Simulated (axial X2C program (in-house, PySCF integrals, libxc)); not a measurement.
# Spin–orbit effects down a group: molecules with H, PBE0

Calculated with an in-house all-electron X2C program for linear molecules (integrals from PySCF), spin-free (one-electron X2C) or two-component (2c: spin–orbit coupling with atomic mean-field Coulomb and Gaunt terms, which also bring small scalar terms), in Dyall basis sets with cores contracted in-house; open shells are unrestricted.

Basis sets: Bh dyall-v3z, H dyall-v3z, Mn dyall-cv3z, Re dyall-cv3z, Tc dyall-cv3z.

```json
{"molecule": "MnH", "spin-free state": "M_S = 3, Λ = 0", "Re (Å)": "1.721", "ωe (cm⁻¹)": "1555.7", "De (eV)": "1.84", "2c state": "Ω = 3", "Re 2c (Å)": "1.722", "ωe 2c (cm⁻¹)": "1555.0", "De 2c (eV)": "1.84"}
{"molecule": "TcH", "spin-free state": "M_S = 2, Λ = 1", "Re (Å)": "1.646", "ωe (cm⁻¹)": "1865.3", "De (eV)": "2.49", "2c state": "Ω = 3", "Re 2c (Å)": "1.647", "ωe 2c (cm⁻¹)": "1858.9", "De 2c (eV)": "2.54"}
{"molecule": "ReH", "spin-free state": "M_S = 2, Λ = 0", "Re (Å)": "1.626", "ωe (cm⁻¹)": "2134.5", "De (eV)": "2.23", "2c state": "Ω = 2", "Re 2c (Å)": "1.628", "ωe 2c (cm⁻¹)": "2119.8", "De 2c (eV)": "2.19"}
{"molecule": "BhH", "spin-free state": "M_S = 2, Λ = 0", "Re (Å)": "1.681", "ωe (cm⁻¹)": "2130.0", "De (eV)": "2.12", "2c state": "Ω = 2", "Re 2c (Å)": "1.686", "ωe 2c (cm⁻¹)": "2086.6", "De 2c (eV)": "2.03"}
```

(1) Work out the shifts from the spin-free to the two-component result.

Each entry is the lowest single determinant of a limited PBE0 search at one distance. De goes to single-determinant-based atoms at the same level (for ions the charge split of lowest energy) and is withheld (n/a) where an atom does not fit its ground term or J level. Main or longest-lived isotopes. One determinant is a doubtful description, or other states lie close, for MnH, TcH, ReH, BhH; these need not be ground states, and all values refer to the states named. Some open-shell Ω = 0 determinants are out of reach, so the Ω given for MnH, TcH, ReH, BhH need not be the lowest component. With several unpaired electrons the Ω given is that of one determinant, not necessarily of the lowest component. The functionals have no current term, which raises determinants with orbital currents.

Results:

(1) 

| molecule | 2c state | ΔRe (Å) | Δωe (cm⁻¹) | ΔDe (eV) |
| --- | --- | --- | --- | --- |
| MnH | Ω = 3 | 0.001 | -0.7 | 0.00 |
| TcH | Ω = 3 | 0.001 | -6.4 | 0.05 |
| ReH | Ω = 2 | 0.002 | -14.7 | -0.04 |
| BhH | Ω = 2 | 0.005 | -43.4 | -0.09 |

Shifts of one unit in the last digit are rounding.

Timing: 8 timed runs behind this (inputs of 2 atoms) needed 2.9 to 18 s of wall time each (median 7.2 s), on one thread of Arm Neoverse V1 or Arm Neoverse V2 (where recorded). Some hosts were shared with other jobs.
